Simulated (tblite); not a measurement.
A tight-binding relaxation on `CC(C)N1C=NN=C1Br`.

Computed with GFN2-xTB geometry optimisation, gas phase (tblite 0.8.0). Start geometry: from a force field or distance geometry. The input is one job of a driver script: a line of settings, then coordinates in Å.

Command:
```bash
OMP_NUM_THREADS=1 python probes_run.py task.json out
```

Input:
```
{"job": {"kind": "relax", "xc": "GFN2-xTB", "basis": "xTB"}, "charge": 0, "multiplicity": 1}
C     -1.426300    -0.507300    -0.958500
C     -0.541200     0.436700    -0.158500
C     -1.089400     0.660500     1.257800
N      0.834000    -0.040200    -0.112200
C      1.261900    -1.221200     0.457700
N      2.557900    -1.328200     0.307200
N      3.002900    -0.200700    -0.354300
C      1.964700     0.563300    -0.590400
Br     2.091600     2.228300    -1.496700
H     -1.531100    -1.488800    -0.478900
H     -2.444400    -0.086100    -1.058100
H     -1.036500    -0.660400    -1.963600
H     -0.533100     1.401100    -0.651000
H     -1.172700    -0.272000     1.816800
H     -2.101500     1.117200     1.203600
H     -0.459500     1.345900     1.836900
H      0.615700    -1.936300     0.932500
```

Give the output.

```
step      E/eV     max force
  0    -752.07130    1.488
  1    -752.16280    0.850
  2    -752.19441    0.657
  3    -752.21384    0.376
  4    -752.22108    0.165
  5    -752.22278    0.147
  6    -752.22472    0.153
  7    -752.22671    0.150
  8    -752.22927    0.157
  9    -752.23099    0.105
 10    -752.23180    0.076
 11    -752.23218    0.050
 12    -752.23249    0.051
 13    -752.23272    0.033
 14    -752.23285    0.027
 15    -752.23292    0.018
 16    -752.23296    0.020
 17    -752.23299    0.012
 18    -752.23301    0.009
```

«max force» is the largest atomic force in eV/Å.

From which step on does the largest force stay under 0.1 eV/Å, and how much energy is left to gain from there?

From step 10 (0.076 eV/Å), 1.2 meV above the end.

In short: energy lowered by 3.7 kcal/mol over 18 steps; largest atomic force 0.009 eV/Å at the end.

Hardware: one thread, Arm Neoverse V1 (aarch64) (shared host). Cost: 0.14 s of wall time.
Labels such as C1 count atoms from 1, the log's own numbers from 0.
